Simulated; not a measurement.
**Nudged elastic band run: BrH₅Sn**

The input (input.yaml):

```yaml
crystal:
  periodic: [false, false, false]
  atoms:
    - { symbol: Sn, position_ang: [0.311309, 0.0, -0.156945] }
    - { symbol: H, position_ang: [0.185326, 0.0, 1.555653] }
    - { symbol: H, position_ang: [1.969818, 0.0, -0.577056] }
    - { symbol: H, position_ang: [-0.44817, 1.402951, -0.767005] }
    - { symbol: H, position_ang: [-0.44817, -1.402951, -0.767005] }
    - { symbol: Br, position_ang: [-3.34872, 0.0, 1.875878] }
    - { symbol: H, position_ang: [-1.973094, 0.0, 2.244579] }
basis:
  gaussian: { orbitals: def2-SVP }
hamiltonian:
  xc: pbe0
  dispersion: d4
neb:
  order_check: false
  images: 7
  f_tol: 0.05
  max_iterations: 60
  final_atoms:
    - { symbol: Sn, position_ang: [-0.46938953, 1.99e-06, -0.75314105] }
    - { symbol: H, position_ang: [0.06106755, -8.88e-06, 3.50285277] }
    - { symbol: H, position_ang: [0.83587539, 5.84e-06, 0.34597716] }
    - { symbol: H, position_ang: [-0.52626606, 1.41837461, -1.70140465] }
    - { symbol: H, position_ang: [-0.52626445, -1.41837639, -1.70139615] }
    - { symbol: Br, position_ang: [-2.55367643, 5.8e-06, 0.63521134] }
    - { symbol: H, position_ang: [-0.57304747, -2.97e-06, 3.07999959] }
  initial_path:
    images:
      - { positions_ang: [[0.311309, 0.0, -0.156945], [0.185326, 0.0, 1.555653], [1.969818, 0.0, -0.577056], [-0.44817, 1.402951, -0.767005], [-0.44817, -1.402951, -0.767005], [-3.34872, 0.0, 1.875878], [-1.973094, 0.0, 2.244579]] }
      - { positions_ang: [[0.23570652, 0.0, -0.11521378], [0.13157076, 0.0, 1.69164563], [1.89239313, 0.0, -0.56754756], [-0.53606799, 1.40716325, -0.72136731], [-0.53606799, -1.40716325, -0.72136731], [-3.19905535, 0.0, 1.62452838], [-1.74018006, 0.0, 2.21742095]] }
      - { positions_ang: [[0.16010403, 0.0, -0.07348256], [0.07781551, 0.0, 1.82763826], [1.81496826, 0.0, -0.55803911], [-0.62396599, 1.4113755, -0.67572962], [-0.62396599, -1.4113755, -0.67572962], [-3.0493907, 0.0, 1.37317876], [-1.50726612, 0.0, 2.1902629]] }
      - { positions_ang: [[0.08450155, 0.0, -0.03175134], [0.02406027, 0.0, 1.96363089], [1.73754338, 0.0, -0.54853067], [-0.71186398, 1.41558775, -0.63009193], [-0.71186398, -1.41558775, -0.63009193], [-2.89972605, 0.0, 1.12182914], [-1.27435218, 0.0, 2.16310486]] }
      - { positions_ang: [[0.00889906, 0.0, 0.00997988], [-0.02969498, 0.0, 2.09962351], [1.66011851, 0.0, -0.53902223], [-0.79976198, 1.4198, -0.58445425], [-0.79976198, -1.4198, -0.58445425], [-2.7500614, 0.0, 0.87047952], [-1.04143824, 0.0, 2.13594681]] }
      - { positions_ang: [[-0.11067309, 5.0e-07, -0.18080035], [-0.00700435, -2.22e-06, 2.45043083], [1.45405773, 1.46e-06, -0.31777238], [-0.731388, 1.41944365, -0.86369185], [-0.73138759, -1.4194441, -0.86368972], [-2.70096516, 1.45e-06, 0.81166247], [-0.92434055, -7.4e-07, 2.37196]] }
      - { positions_ang: [[-0.23024524, 9.9e-07, -0.37158058], [0.01568629, -4.44e-06, 2.80123814], [1.24799695, 2.92e-06, -0.09652254], [-0.66301402, 1.41908731, -1.14292945], [-0.66301321, -1.41908819, -1.1429252], [-2.65186892, 2.9e-06, 0.75284543], [-0.80724286, -1.48e-06, 2.6079732]] }
      - { positions_ang: [[-0.34981738, 1.49e-06, -0.56236082], [0.03837692, -6.66e-06, 3.15204545], [1.04193617, 4.38e-06, 0.12472731], [-0.59464004, 1.41873096, -1.42216705], [-0.59463883, -1.41873229, -1.42216067], [-2.60277268, 4.35e-06, 0.69402838], [-0.69014517, -2.23e-06, 2.84398639]] }
      - { positions_ang: [[-0.46938953, 1.99e-06, -0.75314105], [0.06106755, -8.88e-06, 3.50285277], [0.83587539, 5.84e-06, 0.34597716], [-0.52626606, 1.41837461, -1.70140465], [-0.52626445, -1.41837639, -1.70139615], [-2.55367643, 5.8e-06, 0.63521134], [-0.57304747, -2.97e-06, 3.07999959]] }
```

Run as:

```bash
$ dft run input.yaml --threads 1 --pin off --max-ram 2048MiB --backend cpu --events-out ev --progress --plain --runs-dir out
```

Output, in part (warnings, iteration lines, the closing report on the highest movable image, with atoms numbered from 0):

```
NEB end point (image 0): max|allowed force component| = 1.683e-2 eV/Å (the criterion of neb.relax_end_points is 1.000e-2)
NEB end point (image 8): max|allowed force component| = 4.590e-3 eV/Å (the criterion of neb.relax_end_points is 1.000e-2)
NEB iter   1: max|band force component| = 5.256e0 eV/Å  barrier→ = 2.1871 eV  barrier← = 2.9241 eV  Δτ_max = 0.2000 Å  (223 SCF iters)
NEB iter   2: max|band force component| = 2.120e0 eV/Å  barrier→ = 1.5593 eV  barrier← = 2.2963 eV  Δτ_max = 0.2000 Å  (197 SCF iters)
NEB iter   3: max|band force component| = 1.026e0 eV/Å  barrier→ = 1.1784 eV  barrier← = 1.9154 eV  Δτ_max = 0.2000 Å  (182 SCF iters)
NEB iter   4: max|band force component| = 1.419e0 eV/Å  barrier→ = 1.2308 eV  barrier← = 1.9678 eV  Δτ_max = 0.0999 Å  (184 SCF iters)
NEB iter   5: max|band force component| = 5.363e-1 eV/Å  barrier→ = 1.1785 eV  barrier← = 1.9155 eV  Δτ_max = 0.1875 Å  (175 SCF iters)
NEB iter   6: max|band force component| = 4.237e-1 eV/Å  barrier→ = 1.1561 eV  barrier← = 1.8931 eV  CI = image 3  Δτ_max = 0.0837 Å  (177 SCF iters)
NEB iter   7: max|band force component| = 1.855e-1 eV/Å  barrier→ = 1.1445 eV  barrier← = 1.8815 eV  CI = image 3  Δτ_max = 0.0322 Å  (173 SCF iters)
NEB iter   8: max|band force component| = 9.853e-2 eV/Å  barrier→ = 1.1431 eV  barrier← = 1.8802 eV  CI = image 3  Δτ_max = 0.0167 Å  (166 SCF iters)
NEB iter   9: max|band force component| = 7.972e-2 eV/Å  barrier→ = 1.1432 eV  barrier← = 1.8802 eV  CI = image 3  Δτ_max = 0.0052 Å  (158 SCF iters)
NEB iter  10: max|band force component| = 1.892e-2 eV/Å  barrier→ = 1.1429 eV  barrier← = 1.8799 eV  CI = image 3  Δτ_max = 0.0000 Å  (321 SCF iters)
Total energy: -75940.47362559 eV, -2790.7609314386 hartree
Atom 0 at    -0.175663     0.000000    -0.132757 Å, force    -0.020161     0.000000    -0.001276 eV/Å
Atom 1 at    -0.041027    -0.000000     1.857590 Å, force    -0.004774    -0.000000    -0.005384 eV/Å
Atom 2 at     1.550468     0.000000    -0.021896 Å, force     0.009110    -0.000000     0.001790 eV/Å
Atom 3 at    -0.689066     1.486572    -0.774285 Å, force     0.004640    -0.013112     0.002498 eV/Å
Atom 4 at    -0.689066    -1.486572    -0.774284 Å, force     0.004640     0.013112     0.002498 eV/Å
Atom 5 at    -2.743015     0.000000     1.364424 Å, force     0.002048    -0.000000     0.001228 eV/Å
Atom 6 at    -0.964332    -0.000000     1.889308 Å, force     0.004497     0.000000    -0.001354 eV/Å
Dipole moment:     0.757160    -0.000000    -0.394549 e Å
```

It converged. A vibrational analysis at the climbing image gives one clearly imaginary mode, 934i cm⁻¹: a first-order saddle point. The orbitals stay closed-shell, which can raise the energy where a bond breaks towards radicals; this wasn't checked here.

Final band (atoms are numbered from 1 in the order of the input):

| image | path coordinate (Å) | energy (eV) | Sn1–H2 (Å) | Br6–H7 (Å) | Sn1–Br6 (Å) |
| --- | --- | --- | --- | --- | --- |
| 0 | 0.00 | 0.00 | 1.72 | 1.42 | 4.19 |
| 1 | 0.59 | 0.04 | 1.73 | 1.44 | 3.77 |
| 2 | 1.18 | 0.41 | 1.77 | 1.49 | 3.29 |
| 3 | 1.77 | 1.14 | 1.99 | 1.85 | 2.97 |
| 4 | 2.36 | 0.47 | 2.33 | 2.19 | 2.69 |
| 5 | 2.95 | -0.21 | 2.73 | 2.43 | 2.55 |
| 6 | 3.54 | -0.58 | 3.18 | 2.64 | 2.51 |
| 7 | 4.14 | -0.72 | 3.72 | 2.91 | 2.51 |
| 8 | 4.73 | -0.74 | 4.29 | 3.15 | 2.50 |

Time of the run: 4.6 min on 1 thread of Arm Neoverse V1 (shared host), peak memory 0.21 GiB.
